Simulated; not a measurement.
A geometry relaxed with CAM-B3LYP-D3(BJ)/def2-SVP, charge 0, multiplicity 1:

```xyz
20

N      1.7331     0.2271    -0.2223
H     -3.0081     0.7672    -1.5623
H     -0.2357     1.8245    -2.2528
H      2.6954     1.6566    -1.4388
H     -3.5272    -0.8086    -0.9204
C     -3.0617     0.1607    -0.6450
C     -1.8064    -0.7638     1.1763
H      1.0983    -1.3460     1.0297
H      3.4520     1.4219     0.1542
In    -0.0970     0.7527    -0.9280
C      2.0074    -0.7942     0.7541
H     -2.1560    -1.8058     1.0195
H     -0.8199    -0.8166     1.6569
H      3.6573     0.1949    -1.1159
N     -1.7616    -0.0066    -0.0468
H     -3.7718     0.6664     0.0416
H      2.7338    -1.5400     0.3708
H     -2.4999    -0.3080     1.9125
H      2.4432    -0.3832     1.6888
C      2.9250     0.9006    -0.6720
```

Task: Write the SMILES of this molecule.

Result: `C[N](C)[InH][N](C)C`
